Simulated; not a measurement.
A set of 12 reactions (substitution), with CCSD(T)/CBS values in kJ/mol:

| reaction | ΔE |
| --- | --- |
| `[CH3][GeH2][C](=O)O` + `BN[SiH2]F` → `BN(C)[SiH2]F` + `O=[C](O)[GeH3]` | 69.8 |
| `CCCCCCCCCl` + NH₃ → `CCCN` + `CCCCCCl` | 35.8 |
| `CSC[SiH2]O` + `[OH][SnH2][OH]` → `C[O][SnH2][OH]` + `O[SiH2]CS` | 61.0 |
| `C#CC` + `[SiH3]S` → `C#CS[SiH3]` + CH₄ | 12.1 |
| `CBC(F)Cl` + `NBS` → `CNBS` + `BC(F)Cl` | 84.4 |
| `NCBF` + H–F → `FBCF` + NH₃ | 22.3 |
| `CC(=N)N` + NH₃ → `N=C(N)N` + CH₄ | -14.1 |
| `O=COC=O` + `[SiH3][TeH]` → `O=C[Te][SiH3]` + `O=CO` | -24.2 |
| `CCC(O)CC` + `C[Se][SiH2]O` → `CO[SiH2][Se]C` + `CCC(C)O` | 49.5 |
| `C=C(Cl)CC` + `[NH2][SnH3]` → `CC[NH][SnH3]` + `C=CCl` | 53.4 |
| `CCC(=O)CC` + `NC#CO` → `COC#CN` + `CCC(C)=O` | 44.0 |
| `C=NCN[SiH3]` + H₂Se → `C=NC[SeH]` + `N[SiH3]` | -15.3 |

Isolated molecules relaxed with PBE0-D4/def2-TZVP; ΔE leaves out vibrations. CCSD(T)/CBS is the MP2 limit (def2-TZVPP, def2-QZVPP) plus CCSD(T) − MP2 in def2-TZVPP, frozen cores. This one scheme is used for every species. Functionals use def2-TZVPP. B3LYP here is the variant with VWN-RPA as its local correlation; programs differ in this. def2 core potentials past Kr. For Ge, Se, Sn, Te outer-core shells are correlated without core-valence functions, which leaves a few kJ/mol of doubt a bond. Scalar relativity is left out up to krypton. Each species was taken in one conformer, which may not be the lowest. Close contacts that the SMILES don't draw, and that count in the energies: Cl···B 2.39 Å in `CBC(F)Cl`; Cl···B 2.15 Å in `BC(F)Cl`.

(1) Give the mean, mean absolute and largest difference (level minus CCSD(T)/CBS, kJ/mol) for: PBE-D4, r2SCAN-D4, ωB97X-V, ωB97M-V, PBE, r2SCAN, B3LYP, HF/def2-TZVPP, SCS-MP2/def2-TZVPP, CCSD/def2-TZVPP, HF/def2-QZVPP, SCS-MP2/def2-QZVPP, HF/CBS(def2), CCSD/CBS(def2). (Estimate.)

The largest T1 diagnostic in the set is 0.017, for `O=COC=O` (customary mark 0.02).

CCSD(T)/CBS is a level of theory with its own doubt, and the functionals carry their triple-zeta basis error, so these figures describe this set and don't rank the functionals.

## Answers

(1) The program gave:
```
             level  mean  mean absolute  largest
            PBE-D4  -5.2            5.6    -12.5
         r2SCAN-D4  -3.4            4.1    -10.9
           ωB97X-V  -1.6            5.5     14.9
           ωB97M-V  -0.6            3.6     10.7
               PBE  -5.9            5.9    -11.6
            r2SCAN  -3.7            4.1    -11.6
             B3LYP  -6.0            6.4    -16.4
     HF/def2-TZVPP  -2.4           12.4     33.9
SCS-MP2/def2-TZVPP  -1.1            2.6      7.6
   CCSD/def2-TZVPP   0.2            3.5     13.3
     HF/def2-QZVPP  -2.6           12.5     33.4
SCS-MP2/def2-QZVPP  -0.7            1.6      3.4
      HF/CBS(def2)  -2.6           12.5     33.3
    CCSD/CBS(def2)   0.6            1.8      5.8
```

Wall-clock times of runs on species here (2 to 26 atoms): PBE-D4/def2-TZVPP single point (45 runs), 0.2 to 6 s each on 2 to 4 threads, plus one NVIDIA H100 GPU for 5 of the runs; r2SCAN-D4/def2-TZVPP single point (45 runs), 0.5 to 7 s each on 2 to 4 threads, plus one NVIDIA H100 GPU for 5 of the runs; B97M-V/def2-TZVPP single point (37 runs), 0.45 to 13 s each on 2 to 4 threads, plus one NVIDIA H100 GPU for 4 of the runs; CCSD(T)/def2-QZVPP single point (7 runs), 0.75 s to 8 min each on 2 to 4 threads; PBE0-D4/def2-TZVP relaxation (45 runs), 0.76 s to 2.2 min each on 2 to 4 threads, plus one NVIDIA H100 GPU for 6 of the runs; PBE0-D4/def2-TZVP vibrational analysis (34 runs), 1.2 s to 3.5 min each on 2 to 4 threads, plus one NVIDIA H100 GPU for one of the runs. They ran on various AMD EPYC, Arm Neoverse and Intel Xeon processors (where recorded). Some hosts and some GPUs were shared with other jobs. The program was a development build.
